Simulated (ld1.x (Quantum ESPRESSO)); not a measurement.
**Which change was made? (Md, TM semilocal)**

Md, norm-conserving Troullier–Martins (semilocal form), made with ld1.x (Quantum ESPRESSO) 7.5 (LDA (PZ), scalar-relativistic). Core [Xe] 4f14 5d10 5f12, reference 6s2 6p6 6d1 7s2 7p0. Waves: 6p (bound): rc 1.90 bohr; 6d (bound): rc 3.65 bohr; 6s (bound): rc 1.75 bohr. Local part: the s channel. Core correction: none.

Occupied shells without a wave of their own: 7s. They enter only through the test configuration that unscreens the potential.

Cutoffs, loose and tight: the cutoffs (Ry, on a coarse ladder) from which the occupation-weighted sum of valence levels, in a spherical-Bessel basis at the reference potential, stays within 10 and 1 mRy of its value at 400 Ry. They do not see the model core or the augmentation charge, which bear on the density cutoff. Test errors are all-electron minus pseudo excitation energies from the reference, over the configurations 6s2 6p6 6d1 7s1 7p0; 6s2 6p6 6d1 7s0 7p0; 6s2 6p6 6d0 7s0 7p0; 6s2 6p6 6d1 7s0 7p2; 6s2 6p6 6d1 7s0 7p1; 6s2 6p6 6d2 7s1 7p0; 6s2 6p6 6d1.5 7s1.5 7p0 (two spin-polarised tests are not counted in the largest error); variants that change the core or the reference have their own tests. The largest error is taken over the tests solved by every variant that gives reliable tests at all, those not shown here included: 6s2 6p6 6d0 7s0 7p0; 6s2 6p6 6d1 7s0 7p0; 6s2 6p6 6d1 7s1 7p0; 6s2 6p6 6d1.5 7s1.5 7p0; 6s2 6p6 6d2 7s1 7p0.

The base gives: outcome: generated, misses its reference levels by 0.84 eV; cutoff, loose: 55 Ry; cutoff, tight: 90 Ry; bound ghosts: none; largest test error (meV): -3611.

On the changes marked as counting shells twice: ld1.x takes every shell without a wave as core, so the model core holds the marked electrons as well and exchange and correlation see them twice. This cancels in the reference configuration, but the file is broken for other ones, and its errors say nothing about a proper core correction.

Problem. After one change the result is: outcome: generated, misses its reference levels by 0.82 eV; cutoff, loose: 55 Ry; cutoff, tight: 90 Ry; bound ghosts: none; largest test error (meV): -2027 over the solved tests; 1 of 9 tests not solved or not reliable. Which change was it?
A. form changed from semilocal to separable (Kleinman–Bylander), still TM; local potential all-electron potential smoothed inside 1.95 bohr (lloc = -1)
B. reference 6s2 6p6 6d1.5 7s1.5 7p0
C. core [Xe] 4f14, valence charge 33; reference 5d10 5f13 6s2 6p6 6d0 7s2 7p0; waves now 6s (bound): rc 1.35 bohr; 6p (bound): rc 1.85 bohr; 5f (bound): rc 0.85 bohr; 5d (bound): rc 1.30 bohr; local potential the d channel; core correction a·sin(br)/r model core inside 0.45 bohr (7s counted twice)
D. wave 6s (bound): rc 1.75 bohr becomes 6s (bound): rc 2.44 bohr

Solution. B. The others give: core [Xe] 4f14, valence charge 33; reference 5d10 5f13 6s2 6p6 6d0 7s2 7p0; waves now 6s (bound): rc 1.35 bohr; 6p (bound): rc 1.85 bohr; 5f (bound): rc 0.85 bohr; 5d (bound): rc 1.30 bohr; local potential the d channel; core correction a·sin(br)/r model core inside 0.45 bohr (7s counted twice) → outcome: generated; cutoff, loose: 300 Ry; cutoff, tight: over 300 Ry; bound ghosts: none; largest test error (meV): -1142 over the solved tests; 1 of 9 tests not solved or not reliable | form changed from semilocal to separable (Kleinman–Bylander), still TM; local potential all-electron potential smoothed inside 1.95 bohr (lloc = -1) → outcome: generated, misses its reference levels by 0.19 eV; cutoff, loose: 55 Ry; cutoff, tight: 90 Ry; bound ghosts: none; largest test error (meV): +789 | wave 6s (bound): rc 1.75 bohr becomes 6s (bound): rc 2.44 bohr → outcome: failed: run_pseudo: Errors in PS-KS equation. In the semilocal form every listed channel keeps its own potential, so the choice of the local channel does not act on these tests. It acts once the file is put into the separable form.

Cost: 5 timed runs behind this (1 unconverged or failed) lasted 0.48 to 3.8 s of wall time each (median 3.4 s), on one thread (processor not recorded).
